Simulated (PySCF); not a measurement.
C₅H₅F₃.
SMILES: `FC(F)=C(F)C1CC1`

Torsions of this conformer, `[F:1][C:2]([F:3])=[C:4]([F:5])[CH:6]1[CH2:7][CH2:8]1`: C2–C4–C6–C7 148°.

The closed-shell ground state was solved at several levels (PySCF, density fitting, gas phase, non-relativistic). One conformer (not necessarily the lowest) at the PBE0-D3(BJ)/def2-SVP geometry, without solvent, vibrations or thermal averaging.

```
              level  basis functions  total energy (Eh)  HOMO (eV)  LUMO (eV)  gap (eV)  dipole (D)
        B3LYP/pcJ-1              266          -493.0053      -6.56       0.49      7.05        2.02
   wB97X-D/pcSseg-2              358          -493.0493      -8.59       2.26     10.85        2.08
CAM-B3LYP/def2-SVPD              209          -492.4842      -8.25       1.15      9.40        2.21
```

Task: What might PBE0/pcSseg-1 (161 basis functions) give for the same quantities?

Result: Total energy -492.4407 Eh, HOMO -6.77 eV, LUMO 0.75 eV, gap 7.52 eV, dipole 2.00 D.

Task: Over all these levels, which gives the widest orbital gap and which the narrowest?

Result: wB97X-D/pcSseg-2 (range-separated hybrid) has the widest, 10.85 eV, and B3LYP/pcJ-1 (global hybrid, 20 % exact exchange) the narrowest, 7.05 eV. Functional and basis both differ between the two, so the spread mixes both effects.

Task: How far do the dipole and the HOMO energy spread over the levels?

Result: The dipole runs from 2.00 to 2.21 D (mean 2.08 D) and the HOMO from -8.59 to -6.56 eV.

wB97X-D is run here without its empirical dispersion term; that term would change no orbital, density or response property at a fixed geometry.

Wall time of the runs with 13 atoms in the input: PBE0/pcSseg-1 NMR shielding, 21 s; TDDFT CAM-B3LYP/def2-SVPD, 80 s; wB97X-D/pcSseg-2 NMR shielding, 1.9 min; B3LYP/pcJ-1 indirect spin-spin coupling, 1.9 min. They ran on one thread of AMD EPYC (where recorded). This isn't a like-for-like benchmark. Some hosts were shared with other jobs, which can slow a run.
